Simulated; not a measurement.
All-electron atom: the carbon ion C2+ in [He] 2s1 3s1 (not the ground configuration). All-electron calculation, non-relativistic Kohn-Sham, revPBE, spin-polarised, spherical densities, point nucleus; open shells are filled with parallel spins first. Program: a radial shooting solver on a logarithmic mesh with Libxc functionals.

Local quantities along the radius. ELF = 1/(1 + alpha^2) is the electron localisation function; alpha = (tau - tau_W)/tau_unif compares the Pauli kinetic energy density with that of the uniform gas (summed over spins); -r V(r) is the screened charge that the Kohn-Sham potential of spin up presents (atomic units); r v_xc is r times the local exchange-correlation potential of spin up (hartree bohr); s = |grad rho|/(2 (3 pi^2)^(1/3) rho^(4/3)) is the reduced gradient.

r (bohr)    ELF       alpha  -r V(r)    r v_xc       s
0.009362  1.000   1.287e-06    5.957  -0.07697  0.4004
0.01181   1.000   2.119e-06    5.937  -0.08870  0.4043
0.01477   1.000   3.458e-06    5.913   -0.1026  0.4089
0.01848   1.000   5.703e-06    5.883   -0.1196  0.4148
0.0233    1.000   9.709e-06    5.844   -0.1408  0.4226
0.02916   1.000  0.00001650    5.796   -0.1655  0.4321
0.03677   1.000  0.00002922    5.733   -0.1959  0.4449
0.046     1.000  0.00005211    5.658   -0.2302  0.4607
0.05801   1.000  0.00009819    5.561   -0.2708  0.4821
0.07258   1.000   0.0001888    5.448   -0.3145  0.5092
0.0908    1.000   0.0003822    5.313   -0.3614  0.5451
0.1145    1.000   0.0008498    5.150   -0.4108  0.5954
0.1433    1.000    0.001997    4.972   -0.4554  0.6626
0.1807    1.000    0.005396    4.771   -0.4923  0.7615
0.226     1.000     0.01608    4.565   -0.5110  0.9010
0.2828    0.997     0.05636    4.348   -0.5036   1.109
0.3566    0.941      0.2501    4.117   -0.4668   1.427
0.4461    0.422       1.170    3.915   -0.4364   1.799
0.5626    0.068       3.693    3.673   -0.3650   1.776
0.7039    0.152       2.362    3.490   -0.3529  0.8900
0.8806    0.823      0.4645    3.559   -0.5998  0.5847
1.111     0.971      0.1720    3.433   -0.6557  0.9387
1.389     0.748      0.5811    3.190   -0.5729   1.507
1.752     0.071       3.621    2.960   -0.4915   1.894
2.192     0.031       5.592    2.608   -0.2784  0.6870
2.765     0.536      0.9307    2.834   -0.6427  0.3742
3.459     0.985      0.1238    2.855   -0.7686   1.112
4.327     0.999     0.02404    2.539   -0.5122   2.291
5.457     1.000    0.005543    2.450   -0.4452   4.671
6.827     1.000    0.001443    2.414   -0.4134   11.15
8.61      1.000   0.0004008    2.202   -0.2016   36.12

On this mesh the ELF has minima near r = 0.63, 2.0 bohr, which separate the shells, and maxima near 1.1 (0.97).

Run time: the run behind this took 0.09 s of wall time on one thread of Arm Neoverse N1. The host was shared with other jobs, which can slow a run.
